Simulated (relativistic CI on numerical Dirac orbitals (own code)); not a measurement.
Computed by Dirac-Coulomb-Breit CI, KLI orbitals optimised for each configuration, model QED, unscaled Slater integrals (own radial code, finite nucleus).

CI space (outside the closed core [Kr]): 4d¹⁰4f¹⁴5s, 4d¹⁰4f¹⁴5p, 4d¹⁰4f¹³5s², 4d¹⁰4f¹⁴5d, 4d¹⁰4f¹³5s5p, 4d¹⁰4f¹⁴5f, 4d¹⁰4f¹⁴5g, 4d¹⁰4f¹³5s5d, 4d¹⁰4f¹⁴6s, 4d¹⁰4f¹⁴6p, 4d⁹4f¹⁴5s², 4d¹⁰4f¹³5s5f, 4d¹⁰4f¹³5s6s, 4d¹⁰4f¹⁴6d, 4d¹⁰4f¹³5s6p, 4d⁹4f¹⁴5s5p, 4d¹⁰4f¹⁴6f, 4d¹⁰4f¹⁴7s, 4d¹⁰4f¹³5s5g. Double excitations out of closed p, d and f shells are left out; levels of such configurations are missing from the list, as are those of other unlisted configurations, and high levels can miss mixing partners.

At this charge transitions that keep the count of f electrons are usually good to a few per cent. Levels that differ in their count of f electrons can be misplaced by several ten thousand cm⁻¹, since the correlation energy of f electrons is missing or only estimated; rates across such gaps can be off by orders of magnitude.

Outline of the computed level scheme of Fr XXVII. Lowest level of each configuration: 4d¹⁰4f¹⁴5s ²S1/2 at 0.000 eV; 4d¹⁰4f¹⁴5p ²P°1/2 at 57.738 eV; 4d¹⁰4f¹³5s² ²F°7/2 at 91.456 eV; 4d¹⁰4f¹³5s5p ⁴D7/2 at 141.607 eV; 4d¹⁰4f¹⁴5d ²D3/2 at 198.143 eV; 4d¹⁰4f¹³5s5d ⁴P°5/2 at 285.314 eV.

Some strong electric-dipole decays among the lowest 45 levels: 4d¹⁰4f¹³5s5d ⁴H°11/2 → 4d¹⁰4f¹³5s5p ⁴G9/2 (5.1e+11 s⁻¹); 4d¹⁰4f¹⁴5d ²D3/2 → 4d¹⁰4f¹⁴5p ²P°1/2 (5.0e+11 s⁻¹); 4d¹⁰4f¹³5s5d ²P°3/2 → 4d¹⁰4f¹³5s5p ²D5/2 (4.7e+11 s⁻¹); 4d¹⁰4f¹³5s5d ²H°9/2 → 4d¹⁰4f¹³5s5p ²G7/2 (4.6e+11 s⁻¹); 4d¹⁰4f¹³5s5d ⁴H°7/2 → 4d¹⁰4f¹³5s5p ⁴G5/2 (4.2e+11 s⁻¹); 4d¹⁰4f¹³5s5p ²F5/2 → 4d¹⁰4f¹³5s² ²F°5/2 (3.9e+11 s⁻¹); 4d¹⁰4f¹³5s5p ²F7/2 → 4d¹⁰4f¹³5s² ²F°7/2 (3.9e+11 s⁻¹); 4d¹⁰4f¹³5s5d ⁴F°5/2 → 4d¹⁰4f¹³5s5p ²D5/2 (3.8e+11 s⁻¹).

LS names give the leading component of a level, which can be under half, so a name can repeat, a term be missing and a line seem to break the LS rules.

Timing: the calculation behind this took 1.1 s on one thread of Intel Xeon 6975P-C (Granite Rapids). The host was shared, so the time is rough.
